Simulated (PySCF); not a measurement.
(3E)-2-fluoropenta-1,3-diene (C₅H₇F), SMILES C=C(F)/C=C/C.

Geometry optimised at r2SCAN-D4/def2-SVP. Other conformers were not sampled.

Two levels are set side by side: PBE/def2-TZVP (PySCF) and r2SCAN/def2-TZVP (PySCF). Same geometry, gas phase. Differences are taken from unrounded values.

```
quantity                     r2SCAN
---------------------------  ------
orbital gap (eV)               4.11
highest occupied level (eV)   -5.77
lowest empty level (eV)       -1.66
dipole moment (D)              1.63
mean polarisability (bohr³)    69.6
```

Question: What does PBE give, and how far is it from r2SCAN? (Estimate from the structure and the level; the computed values follow.)

Answer: 
| quantity | PBE | PBE minus r2SCAN |
|---|---|---|
| orbital gap (eV) | 3.80 | -0.31 |
| highest occupied level (eV) | -5.61 | 0.16 |
| lowest empty level (eV) | -1.80 | -0.15 |
| dipole moment (D) | 1.54 | -0.09 |
| mean polarisability (bohr³) | 70.4 | 0.8 |

Rough cost on one machine, each run with all the roots and properties that it gave: r2SCAN against PBE about 3 times.
